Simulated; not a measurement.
C$_{2}$H$_{8}$Si$_{2}$ (`CC1[SiH2][SiH2]1`), relaxed with RKS PBE0-D4/def2-TZVP from a PBE-D4/def2-SVP geometry. The force threshold is 0.005 eV/Å; the program also tests the step.

Total charge 0; spin multiplicity 1.

Start:

```xyz
12

C    -1.539    0.288    0.416
C    -0.310    0.099   -0.467
Si    0.942   -1.345   -0.205
Si    1.403    0.878   -0.039
H    -1.296    0.156    1.491
H    -1.972    1.305    0.303
H    -2.336   -0.447    0.171
H    -0.527    0.225   -1.549
H     1.286   -2.192   -1.396
H     0.754   -2.137    1.056
H     1.507    1.490    1.327
H     2.088    1.679   -1.107
```

How much energy does the relaxation release, and in how many steps? (An estimate is asked.)

The program gave: 0.05 eV, in 7 steps, 1 of them rejected.

Which bonds change most? (Best estimate.)

The program gave: Si3–Si4 from 2.276 to 2.249 Å; C2–Si3 from 1.929 to 1.903 Å; C2–Si4 from 1.929 to 1.903 Å; Si4–H12 from 1.501 to 1.483 Å.

Give the relaxed structure. (An estimate is asked.)

The calculation gave: 
```xyz
12

C    -1.518    0.284    0.415
C    -0.300    0.097   -0.470
Si    0.931   -1.329   -0.202
Si    1.386    0.867   -0.037
H    -1.268    0.153    1.471
H    -1.943    1.286    0.306
H    -2.301   -0.442    0.177
H    -0.520    0.223   -1.533
H     1.273   -2.167   -1.376
H     0.723   -2.122    1.034
H     1.472    1.492    1.305
H     2.066    1.659   -1.090
```

Wall-clock time of a run on this molecule (12 atoms): PBE0-D4/def2-TZVP relaxation, 29 s. It ran on 4 threads of AMD EPYC 7R43. The host was shared with other jobs. The program was a development build.
